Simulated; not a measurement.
IZn (SMILES [Zn+][I]), charge +1, singlet, at a GFN2-xTB geometry (such geometries of metal compounds can be far from the true shape) (core potentials on I); BLYP/def2-SVP.

Starting point, a job that works:

Input for the program:
Input:
```yaml
crystal:
  periodic: [false, false, false]
  atoms:
    - {symbol: Zn, position_ang: [-0.00000000, -0.00000000, -1.52043851]}
    - {symbol: I, position_ang: [0.00000000, 0.00000000, 0.86062557]}
basis:
  gaussian:
    orbitals: def2-SVP
hamiltonian:
  xc: blyp
total_charge: 1
```

It converges to -2076.58099 Eh.

Edit:
```diff
   xc: blyp
-total_charge: 1
+total_charge: 1.5
```

Question: What does the program do after this edit?

Answer: The charge isn't a whole number. The program stops before any SCF cycle: `Error: invalid value for 'total_charge': a molecule in open space takes a whole number`.

Edit:
Input:
```diff
   atoms:
-    - {symbol: Zn, position_ang: [-0.00000000, -0.00000000, -1.52043851]}
-    - {symbol: I, position_ang: [0.00000000, 0.00000000, 0.86062557]}
+    - {symbol: Zn, position_ang: [-0.00000000, -0.00000000, -2.87321237]}
+    - {symbol: I, position_ang: [0.00000000, 0.00000000, 1.62634662]}
 basis:
```

Question: What does the program do after this edit?

Answer: Coordinates in bohr were typed under position_ang. The run ends without an error, but with the wrong result: -2076.50262 Eh against -2076.58099 Eh for the correct input (49.17 kcal/mol).

Edit:
```diff
 crystal:
-  periodic: [false, false, false]
+  periodic: [true, true, true]
   atoms:
```

Question: What does the program do after this edit?

Answer: periodic was left true beside a Gaussian basis. The program stops before any SCF cycle: `Error: YAML parse error: error: line 2 column 3: crystal: missing field 'lattice' (a structure is typed as 'lattice' and 'atoms', a molecule's as 'atoms' in Å alone, or read from a run's directory, 'checkpoint')`.

Edit:
```diff
 total_charge: 1
+kpoints:
+  mp_grid: {grid: [1, 1, 1]}
```

Question: What happens when this is run?

Answer: A plane-wave key was typed in a Gaussian-basis run. The program stops before any SCF cycle: `Error: invalid value for 'basis.gaussian': such a run doesn't read kpoints; remove what it names`.
